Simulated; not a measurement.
`C[O][SbH][SiH3]` + `CCO` → `CC[O][SbH][SiH3]` + CH₃OH  (ligand exchange at the Sb–O bond)

Calculated with an electronic-structure code (gas phase, PBE0-D4/def2-TZVP geometries, no zero-point term in ΔE). CCSD(T)/CBS is the MP2 limit (def2-TZVPP, def2-QZVPP) plus CCSD(T) − MP2 in def2-TZVPP, frozen cores. This one scheme is used for every species. DFT in def2-TZVPP. B3LYP here is the variant with VWN-RPA as its local correlation; programs differ in this. Elements past krypton have def2 core potentials. For Sb outer-core shells are correlated without core-valence functions, which leaves a few kJ/mol of doubt a bond. One conformer a species, not always the lowest.

```json
{"level": "r2SCAN-D4", "ΔE (kJ/mol)": "-1.5", "difference from CCSD(T)/CBS": "2.0"}
{"level": "PBE0-D4", "ΔE (kJ/mol)": "-1.9", "difference from CCSD(T)/CBS": "1.6"}
{"level": "B3LYP-D4", "ΔE (kJ/mol)": "-2.4", "difference from CCSD(T)/CBS": "1.1"}
{"level": "ωB97X-V", "ΔE (kJ/mol)": "-1.5", "difference from CCSD(T)/CBS": "2.0"}
{"level": "PBE", "ΔE (kJ/mol)": "-0.1", "difference from CCSD(T)/CBS": "3.4"}
{"level": "r2SCAN", "ΔE (kJ/mol)": "-0.9", "difference from CCSD(T)/CBS": "2.6"}
{"level": "PBE0", "ΔE (kJ/mol)": "-0.5", "difference from CCSD(T)/CBS": "3.0"}
{"level": "B3LYP", "ΔE (kJ/mol)": "-0.5", "difference from CCSD(T)/CBS": "3.0"}
{"level": "SCS-MP2/def2-TZVPP", "ΔE (kJ/mol)": "-3.4", "difference from CCSD(T)/CBS": "0.1"}
{"level": "CCSD/def2-TZVPP", "ΔE (kJ/mol)": "-2.7", "difference from CCSD(T)/CBS": "0.8"}
{"level": "CCSD(T)/def2-TZVPP", "ΔE (kJ/mol)": "-3.1", "difference from CCSD(T)/CBS": "0.4"}
{"level": "HF/def2-QZVPP", "ΔE (kJ/mol)": "-1.3", "difference from CCSD(T)/CBS": "2.2"}
{"level": "MP2/def2-QZVPP", "ΔE (kJ/mol)": "-4.3", "difference from CCSD(T)/CBS": "-0.8"}
{"level": "SCS-MP2/def2-QZVPP", "ΔE (kJ/mol)": "-3.7", "difference from CCSD(T)/CBS": "-0.2"}
{"level": "HF/CBS(def2)", "ΔE (kJ/mol)": "-1.3", "difference from CCSD(T)/CBS": "2.2"}
{"level": "CCSD/CBS(def2)", "ΔE (kJ/mol)": "-3.1", "difference from CCSD(T)/CBS": "0.4"}
{"level": "CCSD(T)/CBS", "ΔE (kJ/mol)": "-3.5", "difference from CCSD(T)/CBS": "0"}
```

Largest T1 diagnostic among the species: 0.014.

CCSD(T)/CBS has its own doubt, a few kJ/mol and more with outer-core shells, so smaller differences from it don't rank the levels.

Wall-clock times of runs on species here (6 to 14 atoms): PBE0-D4/def2-TZVPP single point (4 runs), 1.2 to 3.5 s each on 2 to 4 threads, plus one NVIDIA H100 GPU for one of the runs; wB97X-V/def2-TZVPP single point (4 runs), 3.2 to 9 s each on 2 to 4 threads, plus one NVIDIA H100 GPU for one of the runs; CCSD(T)/def2-TZVPP single point (4 runs), 6.5 s to 4.2 min each on 2 to 4 threads, plus one NVIDIA H100 GPU for one of the runs; CCSD(T)/def2-QZVPP single point, 87 s on 2 threads. They ran on AMD EPYC 7R13 or Arm Neoverse V1 (where recorded). Some hosts and some GPUs were shared, and the program was a development build.
